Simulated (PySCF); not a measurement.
A geometry optimisation, step by step.

Species: Os(C5H4Me)(CO)2(GeH3), C8H10GeO2Os (singlet state).
Bonds: Os1–C2, Os1–C4, Os1–C5, Os1–C6, Os1–C7, Os1–C15, Os1–C17, Os1–Ge19, C2–C3, C2–C4, C2–C7, C4–C5, C5–C6, C6–C7, C15–O16, C17–O18. Hydrogens: H8, H9, H10 on C3; H11 on C4; H12 on C5; H13 on C6; H14 on C7; H20, H21, H22 on Ge19.

Method: PBE0-D3(BJ)/def2-SVP geometry optimisation, gas phase, def2 core potentials past Kr in PySCF 2.14.0; density fitting, grid level 1; the optimiser is geomeTRIC in internal coordinates, started from a GFN2-xTB structure with every atom displaced at random (about 0.03 Å). 8 of its 31 geometries are shown. The frame can shift and turn from step to step; on so coarse a grid that alone can change the energy by a few meV, and forces under 0.02 eV/Å are noise.

Step 0: E = -71503.3454 eV, largest atomic force 8.620 eV/Å
```
atom  x, y, z in Å  |  force x, y, z in eV/Å
Os1    -0.038   -0.108   -0.703   -1.794   3.489  -0.401
C2      0.586    0.831    1.310    5.526   0.529   0.756
C3      1.437    1.991    1.622    3.954  -0.955   2.155
C4     -0.720    0.883    1.263   -8.617  -0.099   0.177
C5     -1.307   -0.468    1.113    1.785   2.328   0.769
C6     -0.181   -1.304    1.133    0.733  -1.000   0.556
C7      1.023   -0.531    1.239   -4.277   0.551  -0.656
H8      2.541    1.870    1.221   -2.086   0.169   0.611
H9      1.583    2.105    2.791   -0.365  -0.337  -1.995
H10     1.084    2.925    1.294   -0.815   1.472  -0.768
H11    -1.455    1.747    1.462    1.594  -0.934  -0.701
H12    -2.311   -0.758    1.268   -1.229  -0.231  -0.238
H13    -0.292   -2.366    1.190    0.341  -0.871  -0.137
H14     1.950   -0.885    1.412    3.522  -1.264   0.292
C15     1.355   -0.039   -1.880    1.302  -0.406  -0.487
O16     2.279    0.049   -2.560    0.282   0.030  -0.394
C17    -0.889    1.235   -1.886    0.368  -2.145   1.008
O18    -1.422    1.982   -2.564    0.043   0.443  -0.032
Ge19   -1.101   -1.892   -1.927   -1.368   0.052  -0.988
H20    -2.610   -2.136   -1.577    0.155   0.261   0.128
H21    -0.532   -3.224   -1.711    0.873  -1.565   0.599
H22    -1.146   -1.954   -3.467    0.073   0.482  -0.255
```

Step 4: E = -71504.9543 eV, largest atomic force 0.226 eV/Å
```
atom  x, y, z in Å  |  force x, y, z in eV/Å
Os1    -0.095   -0.048   -0.648   -0.074   0.133  -0.013
C2      0.603    0.857    1.368   -0.128  -0.033  -0.039
C3      1.514    2.022    1.571   -0.065  -0.035  -0.042
C4     -0.828    0.879    1.306    0.219   0.051   0.022
C5     -1.316   -0.458    1.227    0.000  -0.042   0.085
C6     -0.179   -1.333    1.242   -0.057   0.043  -0.056
C7      0.986   -0.526    1.314    0.079   0.030   0.064
H8      2.488    1.846    1.094    0.012   0.023   0.042
H9      1.679    2.195    2.648    0.035   0.003  -0.019
H10     1.086    2.939    1.143    0.005   0.009   0.003
H11    -1.436    1.784    1.320   -0.015  -0.035   0.008
H12    -2.361   -0.762    1.213   -0.008  -0.011  -0.053
H13    -0.200   -2.421    1.209   -0.028  -0.020   0.000
H14     2.013   -0.889    1.351   -0.016  -0.018  -0.025
C15     1.362   -0.088   -1.829   -0.050  -0.011  -0.026
O16     2.284   -0.097   -2.518    0.014  -0.025   0.005
C17    -0.990    1.124   -1.805   -0.014   0.095   0.008
O18    -1.552    1.897   -2.451    0.041  -0.144   0.038
Ge19   -1.118   -1.912   -1.966    0.063   0.091   0.053
H20    -2.602   -2.108   -1.561   -0.009  -0.020  -0.013
H21    -0.409   -3.260   -1.692    0.012  -0.045  -0.018
H22    -1.094   -1.687   -3.494   -0.016  -0.040  -0.022
```

Step 9: E = -71504.9649 eV, largest atomic force 0.119 eV/Å
```
atom  x, y, z in Å  |  force x, y, z in eV/Å
Os1    -0.172   -0.017   -0.631    0.032  -0.059  -0.025
C2      0.683    0.914    1.308   -0.018  -0.030  -0.005
C3      1.621    2.069    1.428   -0.033   0.008  -0.031
C4     -0.744    0.953    1.355   -0.040  -0.013   0.025
C5     -1.254   -0.381    1.336    0.035  -0.046  -0.043
C6     -0.130   -1.268    1.273   -0.097   0.042   0.054
C7      1.048   -0.475    1.251    0.059  -0.057  -0.005
H8      2.563    1.870    0.899    0.003   0.012   0.000
H9      1.862    2.259    2.487    0.006   0.006  -0.003
H10     1.180    2.984    1.009    0.017  -0.011   0.010
H11    -1.358    1.852    1.412    0.066   0.040  -0.025
H12    -2.302   -0.675    1.366    0.011   0.012   0.044
H13    -0.175   -2.356    1.260    0.021  -0.004  -0.017
H14     2.068   -0.860    1.204   -0.042   0.036   0.009
C15     1.196   -0.099   -1.911   -0.026   0.059   0.017
O16     2.065   -0.169   -2.662    0.036   0.026  -0.023
C17    -1.198    1.036   -1.792   -0.022  -0.012  -0.007
O18    -1.849    1.695   -2.476    0.008   0.019   0.022
Ge19   -1.144   -1.984   -1.822    0.010  -0.067  -0.020
H20    -2.572   -2.306   -1.309    0.002   0.004   0.015
H21    -0.300   -3.265   -1.585   -0.020   0.021   0.005
H22    -1.253   -1.823   -3.356   -0.009   0.013   0.004
```

Step 13: E = -71504.9793 eV, largest atomic force 0.101 eV/Å
```
atom  x, y, z in Å  |  force x, y, z in eV/Å
Os1    -0.282   -0.018   -0.600    0.027  -0.068  -0.071
C2      0.816    0.919    1.191    0.012   0.009   0.016
C3      1.792    2.048    1.147    0.024  -0.007   0.000
C4     -0.591    1.020    1.405    0.033   0.029  -0.017
C5     -1.149   -0.295    1.490   -0.008   0.041   0.017
C6     -0.074   -1.225    1.329    0.036   0.006   0.002
C7      1.125   -0.485    1.139   -0.055   0.039   0.040
H8      2.658    1.802    0.517   -0.002  -0.007  -0.001
H9      2.165    2.275    2.159    0.002  -0.008   0.000
H10     1.328    2.958    0.745   -0.007   0.004   0.001
H11    -1.140    1.956    1.497   -0.028  -0.014   0.004
H12    -2.191   -0.543    1.679   -0.007  -0.011  -0.021
H13    -0.155   -2.311    1.352   -0.016   0.002  -0.001
H14     2.120   -0.903    0.996    0.011  -0.040  -0.011
C15     0.965    0.009   -1.997    0.016   0.010  -0.008
O16     1.776    0.030   -2.815   -0.011  -0.010   0.017
C17    -1.476    0.953   -1.671   -0.029   0.002   0.047
O18    -2.211    1.577   -2.300   -0.006   0.000  -0.002
Ge19   -1.239   -2.079   -1.645    0.009   0.044   0.007
H20    -2.549   -2.491   -0.923   -0.004  -0.005  -0.007
H21    -0.277   -3.287   -1.505    0.008  -0.010  -0.010
H22    -1.575   -1.953   -3.148   -0.005  -0.006  -0.002
```

Step 17: E = -71504.9924 eV, largest atomic force 0.316 eV/Å
```
atom  x, y, z in Å  |  force x, y, z in eV/Å
Os1    -0.430   -0.010   -0.519    0.225   0.215  -0.058
C2      0.996    0.905    1.041   -0.124   0.003  -0.006
C3      2.053    1.921    0.764    0.019   0.015   0.026
C4     -0.352    1.161    1.435    0.007  -0.109  -0.027
C5     -1.012   -0.091    1.682    0.146  -0.094  -0.022
C6     -0.059   -1.130    1.441   -0.052   0.150  -0.038
C7      1.167   -0.524    1.040   -0.134  -0.110  -0.017
H8      2.775    1.555    0.021   -0.012   0.003  -0.018
H9      2.613    2.153    1.685   -0.014   0.003   0.006
H10     1.615    2.856    0.387    0.015  -0.009   0.005
H11    -0.804    2.148    1.535    0.021   0.003   0.021
H12    -2.037   -0.235    2.017    0.006   0.040   0.011
H13    -0.241   -2.200    1.534    0.005   0.012   0.028
H14     2.084   -1.055    0.781   -0.024   0.036   0.036
C15     0.642    0.091   -2.052   -0.014  -0.028   0.027
O16     1.374    0.158   -2.938    0.000   0.021  -0.043
C17    -1.820    0.880   -1.411   -0.039  -0.111   0.033
O18    -2.676    1.449   -1.929   -0.002   0.015   0.011
Ge19   -1.351   -2.124   -1.468   -0.028  -0.155  -0.003
H20    -2.473   -2.700   -0.562    0.009   0.016   0.006
H21    -0.268   -3.236   -1.555   -0.021   0.039   0.020
H22    -1.961   -2.018   -2.886    0.012   0.043   0.004
```

Step 21: E = -71505.0043 eV, largest atomic force 0.103 eV/Å
```
atom  x, y, z in Å  |  force x, y, z in eV/Å
Os1    -0.463   -0.002   -0.496    0.035   0.030  -0.092
C2      1.055    0.901    0.964   -0.021   0.002   0.032
C3      2.135    1.874    0.621   -0.009  -0.001  -0.003
C4     -0.260    1.212    1.421    0.014  -0.064   0.010
C5     -0.941   -0.013    1.736    0.037   0.034  -0.024
C6     -0.040   -1.085    1.472    0.004   0.028   0.008
C7      1.182   -0.533    0.989   -0.062  -0.004   0.041
H8      2.796    1.477   -0.161    0.001   0.001   0.006
H9      2.752    2.086    1.510    0.001  -0.003  -0.003
H10     1.715    2.823    0.264   -0.005   0.005   0.001
H11    -0.670    2.214    1.534    0.012   0.003  -0.009
H12    -1.951   -0.105    2.130   -0.002  -0.012  -0.004
H13    -0.251   -2.144    1.616    0.005  -0.003  -0.009
H14     2.073   -1.094    0.715    0.006  -0.015  -0.001
C15     0.499    0.148   -2.096   -0.013   0.014  -0.020
O16     1.147    0.265   -3.041   -0.008  -0.005   0.008
C17    -1.947    0.803   -1.313   -0.022   0.011   0.048
O18    -2.859    1.324   -1.784    0.005  -0.014  -0.001
Ge19   -1.374   -2.161   -1.374    0.024   0.031   0.022
H20    -2.415   -2.754   -0.389   -0.008  -0.004  -0.005
H21    -0.267   -3.234   -1.528    0.006  -0.015   0.001
H22    -2.079   -2.047   -2.746    0.002  -0.019  -0.006
```

Step 26: E = -71505.0089 eV, largest atomic force 0.041 eV/Å
```
atom  x, y, z in Å  |  force x, y, z in eV/Å
Os1    -0.461    0.020   -0.513   -0.032  -0.011   0.002
C2      1.039    0.894    0.992   -0.007   0.008  -0.023
C3      2.130    1.865    0.680   -0.016  -0.002   0.005
C4     -0.283    1.206    1.425    0.007   0.005   0.004
C5     -0.977   -0.018    1.705   -0.004  -0.032   0.025
C6     -0.079   -1.091    1.447   -0.007   0.002   0.003
C7      1.156   -0.540    0.997    0.021  -0.025  -0.014
H8      2.793    1.479   -0.107    0.005   0.004   0.003
H9      2.742    2.050    1.577    0.004   0.002  -0.002
H10     1.720    2.826    0.342    0.003  -0.001   0.000
H11    -0.689    2.210    1.544    0.012   0.005  -0.004
H12    -1.997   -0.115    2.071    0.003   0.017   0.006
H13    -0.298   -2.151    1.567    0.000  -0.002   0.007
H14     2.048   -1.107    0.734   -0.005   0.015   0.003
C15     0.479    0.230   -2.120    0.009   0.004   0.017
O16     1.102    0.375   -3.078    0.007   0.006  -0.007
C17    -1.981    0.789   -1.296   -0.013   0.017  -0.007
O18    -2.921    1.285   -1.735    0.002  -0.008  -0.008
Ge19   -1.280   -2.164   -1.410    0.010  -0.020  -0.009
H20    -2.340   -2.783   -0.461   -0.004   0.007  -0.003
H21    -0.134   -3.206   -1.506   -0.003   0.002   0.006
H22    -1.933   -2.097   -2.810    0.008   0.005  -0.003
```

Step 30: E = -71505.0118 eV, largest atomic force 0.021 eV/Å
```
atom  x, y, z in Å  |  force x, y, z in eV/Å
Os1    -0.484    0.022   -0.501   -0.007  -0.002   0.003
C2      1.027    0.892    0.989    0.010  -0.004  -0.004
C3      2.115    1.862    0.666    0.008   0.002   0.002
C4     -0.288    1.209    1.438   -0.005  -0.002  -0.002
C5     -0.982   -0.015    1.728    0.008   0.019   0.002
C6     -0.091   -1.090    1.459    0.005  -0.003  -0.004
C7      1.141   -0.543    0.993   -0.002   0.011   0.003
H8      2.774    1.476   -0.124   -0.001  -0.003  -0.002
H9      2.734    2.050    1.557   -0.002   0.000   0.000
H10     1.702    2.822    0.329   -0.001   0.000  -0.002
H11    -0.686    2.215    1.562   -0.004  -0.001   0.002
H12    -1.997   -0.103    2.111   -0.004  -0.008  -0.008
H13    -0.312   -2.149    1.584    0.000   0.001   0.000
H14     2.030   -1.109    0.721    0.001  -0.008   0.000
C15     0.457    0.280   -2.098   -0.002   0.003  -0.007
O16     1.087    0.456   -3.046   -0.002  -0.003   0.005
C17    -2.025    0.755   -1.282    0.004  -0.009   0.004
O18    -2.975    1.227   -1.728   -0.001   0.004   0.002
Ge19   -1.223   -2.177   -1.434   -0.002   0.011   0.005
H20    -2.307   -2.825   -0.533   -0.005   0.001  -0.003
H21    -0.047   -3.187   -1.486   -0.001  -0.004   0.006
H22    -1.815   -2.114   -2.861    0.004  -0.004  -0.002
```

Task: Summarise the path.

Result: The energy falls by 38.43 kcal/mol from step 0 to step 30; nine tenths of that is first reached at step 2. It rises by more than 0.2 meV at step 16. The largest force goes from 8.620 to 0.021 eV/Å. Among the bonds C2–C4 changes most, from 1.307 to 1.424 Å; the atoms move by 0.561 Å rms after alignment.

Task: Follow the three bonds and two angles with the largest change from start to end.

Result: 
| step | E above end (kcal/mol) | largest force (eV/Å) | C2–C4 (Å) | Os1–C17 (Å) | Os1–C6 (Å) | C2–Os1–C17 (°) | C7–Os1–Ge19 (°) |
| --- | --- | --- | --- | --- | --- | --- | --- |
| 0 | 38.43 | 8.620 | 1.307 | 1.982 | 2.196 | 111.2 | 120.4 |
| 1 | 6.44 | 1.856 | 1.399 | 1.858 | 2.242 | 112.5 | 119.9 |
| 3 | 1.73 | 0.362 | 1.433 | 1.869 | 2.279 | 115.2 | 119.5 |
| 4 | 1.32 | 0.226 | 1.432 | 1.875 | 2.287 | 115.9 | 119.3 |
| 5 | 1.19 | 0.084 | 1.429 | 1.871 | 2.287 | 116.4 | 119.0 |
| 7 | 1.13 | 0.094 | 1.427 | 1.872 | 2.284 | 117.5 | 118.1 |
| 8 | 1.11 | 0.097 | 1.428 | 1.873 | 2.282 | 118.5 | 117.3 |
| 9 | 1.08 | 0.119 | 1.429 | 1.873 | 2.279 | 119.7 | 116.2 |
| 10 | 1.02 | 0.149 | 1.430 | 1.874 | 2.277 | 120.9 | 115.0 |
| 12 | 0.82 | 0.182 | 1.428 | 1.875 | 2.282 | 122.3 | 113.0 |
| 13 | 0.75 | 0.101 | 1.426 | 1.875 | 2.285 | 122.5 | 112.6 |
| 14 | 0.69 | 0.066 | 1.425 | 1.874 | 2.287 | 122.8 | 112.3 |
| 16 | 0.74 | 0.512 | 1.433 | 1.877 | 2.286 | 129.2 | 107.1 |
| 17 | 0.45 | 0.316 | 1.427 | 1.876 | 2.287 | 126.3 | 109.1 |
| 18 | 0.39 | 0.357 | 1.428 | 1.875 | 2.285 | 127.6 | 108.1 |
| 20 | 0.22 | 0.141 | 1.425 | 1.874 | 2.284 | 128.6 | 107.4 |
| 21 | 0.17 | 0.103 | 1.426 | 1.875 | 2.286 | 129.2 | 106.9 |
| 22 | 0.14 | 0.076 | 1.426 | 1.876 | 2.289 | 129.5 | 106.4 |
| 23 | 0.12 | 0.050 | 1.426 | 1.875 | 2.290 | 129.6 | 106.0 |
| 25 | 0.09 | 0.052 | 1.425 | 1.874 | 2.287 | 129.9 | 105.2 |
| 26 | 0.07 | 0.041 | 1.425 | 1.874 | 2.285 | 130.3 | 104.8 |
| 27 | 0.04 | 0.043 | 1.425 | 1.875 | 2.284 | 130.8 | 104.3 |
| 29 | 0.01 | 0.032 | 1.424 | 1.876 | 2.286 | 131.4 | 103.8 |
| 30 | 0.00 | 0.021 | 1.424 | 1.876 | 2.287 | 131.5 | 103.7 |

The cost below is that of the whole optimisation. On 2 threads, Intel Xeon 6975P-C (x86_64), shared host with 192 logical CPUs at a one-minute load of 50, this took 13 min wall, 29 min CPU and 2.0 GiB of memory at its peak.
